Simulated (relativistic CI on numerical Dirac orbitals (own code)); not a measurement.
**Line list: Electric-dipole lines, Rg XII**

Method of calculation: Dirac-Coulomb-Breit CI, orbitals from a KLI potential per configuration, QED by a radiative potential, unscaled Slater integrals (own radial code, finite nucleus).

Configuration list (outside the closed core [Xe] 4f14 5d10): 5f14.6s2.6p6, 5f14.6s2.6p5.6d, 5f14.6s2.6p5.6f, 5f13.6s2.6p6.6d, 5f14.6s.6p6.6d, 5f14.6s2.6p5.7s, 5f13.6s2.6p6.5g, 5f13.6s2.6p6.7s, 5f14.6s2.6p5.6g, 5f14.6s2.6p5.7p, 5f14.6s.6p6.6f, 5f13.6s2.6p6.7p, 5f13.6s2.6p6.6f, 5f14.6s2.6p5.7d, 5f14.6s2.6p5.5g, 5f14.6s.6p6.6g, 5f14.6s2.6p5.8s, 5f13.6s2.6p6.7d, 5f14.6p6.6d2, 5f14.6p5.6d3, 5f14.6p5.6d2.6f, 5f13.6p6.6d3, 5f14.6p5.6d2.7s, 5f13.6p6.5g.6d2. Double excitations out of closed p, d and f shells are left out; levels of such configurations are missing from the list, as are those of other unlisted configurations, and high levels can miss mixing partners. Some configurations lack a partner that the ground configuration has and come out too high, among them 5f13.6s2.6p6.7s, 5f14.6s2.6p5.6g, 5f14.6s2.6p5.7p, 5f13.6s2.6p6.7p, 5f13.6s2.6p6.6f.

```
λ vac (nm)                       Lower                        Upper   A (s⁻¹)        gf  Branching (%)
    6.9882       5f14.6s2.6p6 1S_0 [1]  5f13.6s2.6p6.5g 1P°_1 [189]  7.37e+12  1.62e+01           99.1
    7.3847       5f14.6s2.6p6 1S_0 [1]  5f14.6s2.6p5.7d 3D°_1 [179]  8.98e+11  2.20e+00           96.2
    12.292       5f14.6s2.6p6 1S_0 [1]   5f14.6s2.6p5.6d 1P°_1 [39]  5.31e+11  3.61e+00          100.0
    13.580   5f14.6s2.6p5.6d 3F°_4 [6]    5f14.6s.6p6.6d 3D_3 [115]  2.60e+11  5.04e+00           57.6
    13.604   5f14.6s2.6p5.6d 3F°_3 [4]    5f14.6s.6p6.6d 3D_2 [114]  3.05e+11  4.23e+00           61.0
    15.159       5f14.6s2.6p6 1S_0 [1]   5f13.6s2.6p6.6d 1P°_1 [25]  2.14e+11  2.21e+00          100.0
    20.966  5f13.6s2.6p6.6d 3H°_4 [19]   5f13.6s2.6p6.6f 3I_5 [103]  1.14e+11  8.29e+00           73.7
    21.068  5f13.6s2.6p6.6d 3H°_5 [13]    5f13.6s2.6p6.6f 3I_6 [87]  1.47e+11  1.27e+01           95.1
    21.076  5f13.6s2.6p6.6d 3D°_3 [14]    5f13.6s2.6p6.6f 3G_4 [92]  6.34e+10  3.80e+00           41.4
    21.209  5f13.6s2.6p6.6d 3D°_3 [14]    5f13.6s2.6p6.6f 3D_3 [90]  8.25e+10  3.89e+00           54.5
    21.222  5f13.6s2.6p6.6d 3G°_4 [15]    5f13.6s2.6p6.6f 3H_5 [93]  1.02e+11  7.60e+00           66.6
    21.233  5f13.6s2.6p6.6d 3G°_4 [15]    5f13.6s2.6p6.6f 3G_4 [92]  7.13e+10  4.33e+00           46.6
    21.287  5f13.6s2.6p6.6d 3G°_3 [24]   5f13.6s2.6p6.6f 3H_4 [109]  1.04e+11  6.38e+00           68.1
    21.305   5f14.6s2.6p5.6d 3P°_1 [3]    5f14.6s2.6p5.6f 3D_2 [47]  7.25e+10  2.47e+00           57.2
    21.519   5f14.6s2.6p5.6d 3D°_2 [5]    5f14.6s2.6p5.6f 3F_3 [50]  6.90e+10  3.35e+00           51.4
    21.603   5f14.6s2.6p5.6d 3F°_3 [4]    5f14.6s2.6p5.6f 3G_4 [48]  1.31e+11  8.27e+00           92.4
    22.650  5f13.6s2.6p6.6d 3H°_6 [17]    5f13.6s2.6p6.6f 3I_7 [91]  1.37e+11  1.58e+01          100.0
    22.731  5f13.6s2.6p6.6d 3H°_5 [28]   5f13.6s2.6p6.6f 3I_6 [107]  1.36e+11  1.37e+01           99.8
    22.824  5f13.6s2.6p6.6d 3D°_3 [20]    5f13.6s2.6p6.6f 3F_4 [98]  7.38e+10  5.18e+00           54.4
    22.844  5f13.6s2.6p6.6d 3F°_3 [30]   5f13.6s2.6p6.6f 3G_4 [111]  9.80e+10  6.90e+00           72.5
    22.898   5f14.6s2.6p5.6d 3F°_4 [6]    5f14.6s2.6p5.6f 3G_5 [49]  1.31e+11  1.14e+01           99.9
    22.916  5f13.6s2.6p6.6d 1G°_4 [21]    5f13.6s2.6p6.6f 3G_5 [96]  7.11e+10  6.16e+00           52.6
    22.925   5f14.6s2.6p5.6d 1D°_2 [7]    5f14.6s2.6p5.6f 1F_3 [51]  8.29e+10  4.57e+00           60.2
    22.929  5f13.6s2.6p6.6d 3G°_4 [31]   5f13.6s2.6p6.6f 3H_5 [112]  1.11e+11  9.64e+00           82.0
    22.952  5f13.6s2.6p6.6d 3G°_5 [23]    5f13.6s2.6p6.6f 3H_6 [97]  1.08e+11  1.11e+01           79.6
    23.465   5f14.6s2.6p5.6d 3D°_3 [8]    5f14.6s2.6p5.6f 3F_4 [52]  1.13e+11  8.41e+00           87.2
    25.434   5f14.6s2.6p5.6d 1P°_1 [9]    5f14.6s2.6p5.6f 1D_2 [53]  7.54e+10  3.65e+00           70.3
    26.340   5f14.6s2.6p5.6d 3F°_4 [6]    5f14.6s2.6p5.7p 3D_3 [37]  3.62e+10  2.63e+00           50.6
    33.486   5f14.6s2.6p5.6d 3F°_3 [4]    5f14.6s2.6p5.7p 3D_2 [33]  2.60e+10  2.18e+00           64.0
    55.150   5f14.6s2.6p5.7p 3D_3 [37]   5f14.6s2.6p5.7d 3F°_4 [64]  2.08e+10  8.53e+00           83.5
```

Terms are leading LS components. Brackets give the number of a level in order of energy, since labels repeat. The list gives strong lines, with weight on those to low levels, without lines whose two gauges differ by over a factor of 2.5, among the lowest 197 of 2190 levels, so that lines to higher ones, which can be the strongest, are missing. Levels whose partners in the same complex of configurations lie outside the list can be far off, and so can their lines. Rates are taken at the computed energies, electric ones in the length gauge.

At this charge transitions that keep the count of f electrons are usually good to a few per cent. Levels and lines within the n = 5 or 6 shells can be off by up to 10 % or somewhat more, and those that change n by about 2 %, since core polarisation is missing. Levels that differ in their count of f electrons can be misplaced by several ten thousand cm⁻¹, since the correlation energy of f electrons is missing or only estimated; rates across such gaps can be off by orders of magnitude.

LS names give the leading component of a level, which can be under half, so a name can repeat, a term be missing and a line seem to break the LS rules.

Timing: the calculation behind this took 4.7 s of wall time on one thread of Arm Neoverse V1. The host was shared with other jobs.
